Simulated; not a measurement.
`C[SiH2][GaH][Br]` + HCl → `C[SiH2][GaH][Cl]` + HBr  (ligand exchange at a Ga–Br bond)

Computed with an electronic-structure code on PBE0-D4/def2-TZVP structures; ΔE is electronic, products minus reactants. CCSD(T)/CBS is the MP2 limit (def2-TZVPP, def2-QZVPP) plus CCSD(T) − MP2 in def2-TZVPP, frozen cores. This one scheme is used for every species. Functionals use def2-TZVPP. For Br, Ga outer-core shells are correlated without core-valence functions, which leaves a few kJ/mol of doubt a bond. Scalar relativity is left out up to krypton. One conformer a species, not always the lowest.

```
         level  ΔE (kJ/mol)
    r2SCANh-D4         14.8
    r2SCAN0-D4         15.6
      PBE-QIDH         16.1
          PBE0         14.5
   HF/def2-SVP          6.4
 CCSD/def2-SVP          8.7
  HF/CBS(def2)         12.4
CCSD/CBS(def2)         15.8
```

Task: What does CCSD(T)/CBS give? (An estimate is asked.)

Result: the program gave: +16.0 kJ/mol. The listed levels differ from it by -1.2, -0.4, 0.1, -1.5, -9.6, -7.3, -3.6, -0.2 kJ/mol.

Largest T1 diagnostic among the species: 0.012.

Leaving LDA and LC-ωPBE aside and taking each functional with its dispersion term where it has one, the values, not all of them listed here, spread over 5.6 kJ/mol, from B97M-V to BHLYP-D4. At CCSD(T), def2-SVP lies −7.4 kJ/mol from the extrapolated value and def2-TZVPP −0.4 kJ/mol.

CCSD(T)/CBS has its own doubt, a few kJ/mol and more with outer-core shells, so smaller differences from it don't rank the levels.

Wall times of runs on species here (2 to 10 atoms): BHLYP-D4/def2-TZVPP single point (4 runs), 0.25 to 7 s each; r2SCANh-D4/def2-TZVPP single point (4 runs), 0.6 to 9.5 s each; CCSD(T)/def2-SVP single point (4 runs), 0.1 to 10 s each; CCSD(T)/def2-TZVPP single point (4 runs), 0.25 s to 6.2 min each. They ran on 2 to 4 threads of various AMD EPYC and Intel Xeon processors (where recorded). Some hosts were shared, so the times are rough. The program was a development build.
